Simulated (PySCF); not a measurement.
Someone meant to run MP2/STO-3G run with PySCF on C3H8, charge +1, doublet, geometry from GFN2-xTB (a state made from the parent by changing its charge; the spin is typed, not shown lowest).

The PySCF input:
```python
from pyscf import gto, scf, mp

mol = gto.Mole()
mol.atom = '''
    C     1.16119233    0.51045300   -0.28319118
    C     0.10324296   -0.51099326   -0.05406700
    C    -1.25563572   -0.04301253    0.33264996
    H     2.03156328    0.08772002   -0.78312997
    H     0.78175637    1.38804567   -0.81681340
    H     1.53408150    0.93717338    0.66136221
    H     0.48337960   -1.27056316    0.66551562
    H     0.01511879   -1.19671715   -0.92657277
    H    -1.87576720   -0.85882101    0.70154158
    H    -1.22104897    0.78620005    1.04686524
    H    -1.80188075    0.38827889   -0.52111921
'''
mol.basis = 'sto-3g'
mol.charge = 1
mol.spin = 2
mol.verbose = 4
mol.build()

mf = scf.UHF(mol)
mf.kernel()

pt = mp.MP2(mf)
pt.kernel()
print('E(MP2) = %.10f' % pt.e_tot)
mf.analyze()
```

Output, abridged:

```
Traceback (most recent call last):
  File "input.py", line 21, in <module>
  File "site-packages/pyscf/gto/mole.py", line 2604, in build
  File "site-packages/pyscf/gto/mole.py", line 2392, in nelec
RuntimeError: Electron number 25 and spin 2 are not consistent
Note mol.spin = 2S = Nalpha - Nbeta, not 2S+1
```

Question: Why isn't this the intended calculation, and what should change?

Answer: spin was given the multiplicity 2S+1, but PySCF reads 2S. The program stops before any SCF cycle: `RuntimeError: Electron number 25 and spin 2 are not consistent`. Mend: spin=1.
```diff
 mol.charge = 1
-mol.spin = 2
+mol.spin = 1
 mol.build()
```
The mended run converges to -116.65048 Eh.
